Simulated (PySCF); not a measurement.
Species: C₃H₃BN₂.
Numbering: `[CH3:1][B:2]([C:3]#[N:4])[C:5]#[N:6]` (hydrogens: H7, H8, H9 on C1)

Method: PBE0-D3(BJ)/def2-SVP geometry optimisation, gas phase in PySCF; density fitting, grid level 1; the optimiser is geomeTRIC in internal coordinates, started from a GFN2-xTB structure with every atom displaced at random (about 0.01 Å).

Step 0: E = -6801.9719 eV
```
atom  x, y, z in Å  |  force x, y, z in eV/Å
C1     -1.0989   -0.4777    0.1399   -0.547   1.861   0.304
B2      0.3242    0.1051   -0.0496   -0.808  -0.229   0.076
C3      1.5270   -0.8018   -0.0985    3.470  -2.219  -0.118
N4      2.4900   -1.4979   -0.1299   -2.588   1.764   0.080
C5      0.5624    1.5992   -0.1947    0.058   0.356   0.014
N6      0.7302    2.7419   -0.2869    0.023   0.244  -0.042
H7     -1.7689   -0.0885   -0.6521    0.095   0.004   0.055
H8     -1.1602   -1.5317    0.1533   -0.004  -1.575   0.080
H9     -1.5481   -0.0659    1.0848    0.301  -0.205  -0.449
```

Step 1: E = -6802.0476 eV
```
atom  x, y, z in Å  |  force x, y, z in eV/Å
C1     -1.0542   -0.4706    0.1362   -0.352   0.404   0.057
B2      0.3505    0.1632   -0.0516   -0.220  -0.355   0.031
C3      1.5429   -0.7988   -0.0924    0.001   0.125  -0.010
N4      2.3248   -1.6537   -0.1093    0.306  -0.112  -0.014
C5      0.5453    1.6765   -0.1951    0.079   0.115   0.020
N6      0.6591    2.8272   -0.2907    0.004   0.016  -0.017
H7     -1.7371   -0.1104   -0.6538    0.015   0.028  -0.019
H8     -1.0653   -1.5616    0.1481    0.062  -0.175   0.041
H9     -1.5082   -0.0891    1.0748    0.105  -0.046  -0.090
```

**Question.** Estimate the geometry and energy of step 2. (The exact step hangs on the optimiser's Hessian estimate; all steps are aligned on step 1, rigid shifts and turns removed.)

**Answer.** E = -6802.0693 eV, largest force 0.406 eV/Å
```
atom  x, y, z in Å  |  force x, y, z in eV/Å
C1     -1.1015   -0.4570    0.1363    0.064  -0.117  -0.052
B2      0.3411    0.0914   -0.0524   -0.083   0.162   0.014
C3      1.6019   -0.7920   -0.0999   -0.225  -0.337   0.032
N4      2.4618   -1.5722   -0.1243    0.059   0.167  -0.010
C5      0.5431    1.6092   -0.1887    0.080   0.143  -0.006
N6      0.6623    2.7598   -0.2812    0.004   0.027  -0.013
H7     -1.7613   -0.0622   -0.6574    0.065  -0.007   0.000
H8     -1.1674   -1.5504    0.1622   -0.025  -0.040   0.019
H9     -1.5223   -0.0441    1.0717    0.062   0.001   0.018
```

The energy changes by -0.0217 eV. The first-order estimate −F·Δx gives -0.0648 eV and the mean of the old and new forces, exact on a quadratic surface, -0.0215 eV. The step makes an angle of 71° with the force vector and moves no atom by more than 0.160 Å.

What follows is the cost of the whole optimisation. The run took 21 s on one thread, Arm Neoverse V1 (aarch64), shared host, and the process peaked at 0.40 GiB of memory.
